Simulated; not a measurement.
# A barrier at the coupled-cluster level

Start structure (CH₈BFO, singlet), relaxed at PBE0-D4/def2-TZVP:

```
12
angstrom
B -0.7271 -0.6636 0.1041
C 0.7042 -0.7946 -0.6092
H -1.6229 -0.2558 -0.6045
H -1.0318 -1.6236 0.7703
H -0.2318 1.3367 0.8930
O -0.5815 0.5128 1.2848
H 0.9480 1.3131 -0.7234
F 0.7915 2.1305 -0.2867
H 0.9172 -0.0950 -1.4404
H 0.7362 -1.7655 -1.1139
H 1.5539 -0.7893 0.0821
H -1.4561 0.6941 1.6438
```

The step: CH₅B ([BH2][CH3]) + H₂O + HF → BH₃O ([BH2][OH]) + CH₄ + HF; bonds formed: C2–H7, H5–F8; dative contacts that become bonds: B1–O6; bonds broken: B1–C2, H5–O6, H7–F8. Computed with an electronic-structure code (basis: def2-TZVPP and def2-QZVPP); correlated methods freeze the cores. Extrapolation: Hartree–Fock as exp(−7.88 √X), correlation as X^−2.97. Energies below are by CCSD(T) at an estimated basis limit (MP2 extrapolated from triple and quadruple zeta, plus CCSD(T) − MP2 in triple zeta).

(1) What are the electronic barrier and the energy of the step, from the start structure to the end structure? (To be estimated.)

The T1 diagnostic stays at or below 0.011.

Answers

(1) By the calculation: Barrier 24.74 kcal/mol; step energy -24.69 kcal/mol (downhill); reverse barrier, their difference, 49.43 kcal/mol. Barrier and step energy count from the start structure, the reverse barrier from the end structure.

The saddle point: One imaginary mode of 1184i cm⁻¹.
```
 pair  start (Å)  saddle (Å)  end (Å)
B1–O6       1.67        1.54     1.36
C2–H7       2.12        1.28     1.09
H5–F8       1.75        1.20     0.94
B1–C2       1.60        1.78     3.56
H5–O6       0.98        1.14     1.70
H7–F8       0.94        1.31     4.06
```

Zero-point energy (harmonic, PBE0-D4): ZPE is 60.98 kcal/mol at the start and 58.20 kcal/mol at the saddle, so the barrier goes from 24.74 to 21.96 kcal/mol.

Labels in which every atom is bracketed show which atoms are joined, not bond orders.

For scale, one of the runs: CCSD(T)/def2-TZVPP, 236 basis functions, launched by `dft run in.yaml --threads 4 --pin off --events-out ev --progress --plain --max-ram 9574MiB`. Time: 2.5 min of wall clock on 4 CPU threads of an Intel Xeon; the host was shared. Peak host memory: 4.7 GiB.
